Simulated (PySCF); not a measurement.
CH2O2, charge +1, doublet, at a GFN2-xTB geometry (a state made from the parent by changing its charge; the spin is typed, not shown lowest); PBE0/6-31G** in PySCF.

Starting point, a job that works:

Input for PySCF:
```python
from pyscf import gto, scf, dft

mol = gto.M(
    atom='''
O 
C  1 1.247887
O  2 1.178668 1 143.356787
H  1 0.989401 2 121.187037 3 0.000001
H  2 1.198614 3 110.401239 1 -179.999999
''',
    basis='6-31g**',
    charge=1,
    spin=1,
    verbose=5,
)

mf = dft.UKS(mol)
mf.xc = 'pbe0'
mf.kernel()
```

It converges to -189.13899 Eh.

Edit:
```diff
     spin=1,
+    max_memory=4,
 )
```

What happens when this is run?

max_memory was typed in GB, but PySCF reads MB. The program accepts it and gives the same energy as the correct input, -189.13899 Eh, so here the slip does no harm.

Edit:
```diff
 mf = dft.UKS(mol)
-mf.xc = 'pbe0'
+mf0 = mf
+mf = mf0.density_fit(auxbasis='def2-universal-jkfit')
+mf0.xc = 'pbe0'
 mf.kernel()
```

What does the program do after this edit?

xc was set on the first object after density_fit() had made a second one. The run ends without an error, but with the wrong result: -187.91011 Eh against -189.13899 Eh for the correct input (771.1 kcal/mol). Signs: functional in use LDA,VWN in place of pbe0; <S^2> 0.75 in place of 0.76.

Edit:
```diff
-mf = dft.UKS(mol)
+mf = dft.RKS(mol)
 mf.xc = 'pbe0'
```

What does the program do after this edit?

A restricted method was typed for an open shell. The run ends without an error, but with the result of another method (restricted open-shell): -189.13646 Eh against -189.13899 Eh for the correct input (1.58 kcal/mol). Signs: <S^2> 0.75 in place of 0.76.

Edit:
```diff
     charge=1,
-    spin=1,
+    spin=3,
 )
```

What does the program do after this edit?

The spin was typed as 3, another state of the same parity. The run ends without an error, but with the wrong result: -188.87937 Eh against -189.13899 Eh for the correct input (162.9 kcal/mol). Signs: electrons (alpha, beta) 13, 10 in place of 12, 11; <S^2> 3.76 in place of 0.76.
